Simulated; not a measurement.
Reactions of CH5B2F (`BCBF`).

Gas-phase electronic energies from the program, PBE0-D4/def2-TZVP geometries. CBS: MP2 limit from def2 TZ/QZ plus the TZ coupled-cluster correction, frozen cores. This one scheme is used for every species. One conformer a species, not always the lowest.

| reaction | HF/CBS(def2) (kcal/mol) | CCSD/CBS(def2) (kcal/mol) | CCSD(T)/CBS(def2) (kcal/mol) |
| --- | --- | --- | --- |
| `BCBF` + H₂S → `FBS` + `BC` | -13.3 | -13.0 | -13.3 |
| `BCBF` + `BF` → `FBBF` + `BC` | 14.0 | 14.7 | 15.1 |
| `BCBF` + H₂O → `BCBO` + H–F | 4.5 | 1.9 | 1.5 |
| `BCBF` + `CC(N)O` → `BNC(C)O` + `CBF` | -32.8 | -33.0 | -33.3 |

Largest T1 diagnostic: 0.014, for `FBBF`.

Wall times of runs on species here: PBE0-D4/def2-TZVP vibrational analysis (11 runs), 0.8 s to 2.1 min each. They ran on 2 threads of AMD EPYC 7R13 or Arm Neoverse V2 (where recorded). Some shared hosts; development build.
